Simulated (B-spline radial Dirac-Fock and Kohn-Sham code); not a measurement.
**Total and shell-resolved photoionisation of Lr⁺**

System: lawrencium as Lr⁺ in the configuration [Rn] 5f14 7s2.

The computed values come from a radial atomic solver: independent-particle photoionisation in a Dirac-Hartree-Slater potential with a Latter tail, all multipoles, thresholds from Dirac-Fock ΔSCF.

Computed thresholds (eV): K 152970.7, L1 30105.7, L2 29116.4, L3 22371.5, M1 7948.3, M2 7495.2, M3 5883.9, M4 5192.0, M5 4893.1, N1 2198.7, N2 1986.3, N3 1539.6, N4 1208.7, N5 1130.8, N6 693.7, N7 672.3, O1 533.5, O2 442.9, O3 326.6, O4 193.2, O5 175.9, O6 25.84, O7 23.28, P1 88.72, P2 58.51, P3 39.01, Q1 13.09.

```
photon energy (eV)  total (b)  K (%)  L (%)  M (%)  N (%)  O (%)  P (%)  Q (%)
              47.6  1.211e+07      –      –      –      –   68.9   30.3    0.8
                80  2.337e+07      –      –      –      –   90.1    9.8    0.1
               100  2.482e+07      –      –      –      –   94.2    5.7    0.1
               300     617500      –      –      –      –   81.3   18.2    0.6
               567  1.015e+06      –      –      –      –   95.7    4.2    0.1
               584     998400      –      –      –      –   95.8    4.1    0.1
              6000     342700      –      –   71.9   22.8    5.0    0.4    0.0
             12000      66310      –      –   73.7   20.8    5.0    0.5    0.0
             22800      29460      –   56.0   32.3    9.1    2.3    0.3    0.0
             28200      16670      –   55.1   32.9    9.2    2.4    0.3    0.0
             30000      20390      –   68.8   22.9    6.4    1.7    0.2    0.0
             36300      14610      –   73.4   19.5    5.5    1.4    0.2    0.0
             84100       1673      –   74.4   18.7    5.2    1.4    0.2    0.0
            100000       1061      –   74.5   18.6    5.2    1.4    0.2    0.0
            199000      666.5   73.9   19.5    4.8    1.4    0.4    0.1    0.0
            200000      658.3   73.9   19.5    4.8    1.4    0.4    0.1    0.0
```

**Question.** With what power of the photon energy does the total fall between 199000 and 200000 eV?

**Answer.** As E^-2.47. The non-relativistic Born limit for an s electron far above threshold is E^-3.5; near threshold and at relativistic energies the fall is slower.
